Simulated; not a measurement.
Species: the uranium ion U2+. Configuration: [Rn] 5f4. All-electron calculation, scalar-relativistic Kohn-Sham, SCAN, spin-polarised, spherical densities, finite nucleus; open shells are filled with parallel spins first (spin-orbit coupling, left out, can overturn this in heavy ions); meta-GGA in the generalised Kohn-Sham scheme; Fermi nuclear charge, rms radius 5.8571 fm. Program: a radial shooting solver on a logarithmic mesh with Libxc functionals.

Normalised radial functions P(r) = r R(r), r in bohr:

r,5f up
0.0005454,0.0000
0.0007332,0.0000
0.0009858,0.0000
0.001325,0.0000
0.001768,0.0000
0.002377,0.0000
0.003195,0.0000
0.004296,0.0000
0.005776,0.0000
0.007765,0.0000
0.01044,0.0001
0.01392,0.0004
0.01872,0.0010
0.02517,0.0028
0.03384,0.0075
0.0455,0.0188
0.06117,0.0440
0.08224,0.0940
0.1097,0.1761
0.1475,0.2889
0.1983,0.3899
0.2666,0.3947
0.3584,0.2238
0.4819,-0.1230
0.6479,-0.5212
0.8641,-0.7871
1.162,-0.8477
1.562,-0.7225
2.1,-0.5138
2.823,-0.3044
3.796,-0.1461
5.103,-0.0523

5f up: eigenvalue -14.049 eV, 1 radial node at r = 0.439 bohr, <r> = 1.52 bohr, 90 % of the charge inside 2.50 bohr.

Empty levels of this run are not shown, since the potential may be unsettled where no density lies.

Timing: the calculation behind this took 0.48 s (wall time) on one thread (processor not recorded).
